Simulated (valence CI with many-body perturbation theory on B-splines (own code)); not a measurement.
## Which ion has this spectrum?

A relativistic CI+MBPT calculation for an atom or ion with 31 electrons gives these levels (Ry):

```
  J  Parity       E     g
1/2     odd   0.000  0.65
1/2    even  12.241  2.06
3/2     odd  32.882  1.32
3/2    even  43.531  1.62
5/2    even  44.507  1.33
3/2    even  45.765  1.01
1/2    even  45.961  1.29
3/2    even  51.393  0.80
5/2    even  57.746  1.19
3/2     odd  57.926  1.31
3/2     odd  61.104  0.51
5/2     odd  62.037  1.02
1/2     odd  63.463  0.42
3/2     odd  63.744  1.25
```

The energies are calculated, and their last digits are not significant.

Question: Which is it?
A. Cf67+
B. Es68+
C. Fm69+
D. Md70+

Answer: A. Cf67+, ground level (4s^2 4p1/2) J=1/2.

The run behind this needed 88 s (wall time) on one thread of Arm Neoverse V2. The host was shared with other jobs, which can slow a run.
